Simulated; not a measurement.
Family: icosahedral aluminium superatoms. Gas-phase values, no solvent. Each species was relaxed from one start; no search for lower structures was made at this level. Multiplicities of some members were assumed. In the def2 sets, heavy atoms carry core potentials. Strings in code marks are SMILES.

The vertical electron affinity (Delta-SCF) from two functionals at the same geometries (B3LYP-D3(BJ)/def2-SVP), both: PBE-D3(BJ)/def2-SVPD and PBE0-D3(BJ)/def2-SVPD.

| species | PBE0-D3(BJ)/def2-SVPD (eV) |
|---|---|
| Al12C | 1.40 |
| Al12Si | 1.63 |
| Al12P+ | 4.82 |
| Al12N+ | 5.43 |

Question: What does PBE-D3(BJ)/def2-SVPD give for each?

Answer: 
- Al12C: 1.53
- Al12Si: 1.62
- Al12P+: 4.86
- Al12N+: 5.55
Over these rows, drawn at random from the members with no instability flagged (it was tested for open shells, ions and some series alone), PBE minus PBE0-D3(BJ): mean +0.07 eV, from 0.00 eV to +0.12 eV.
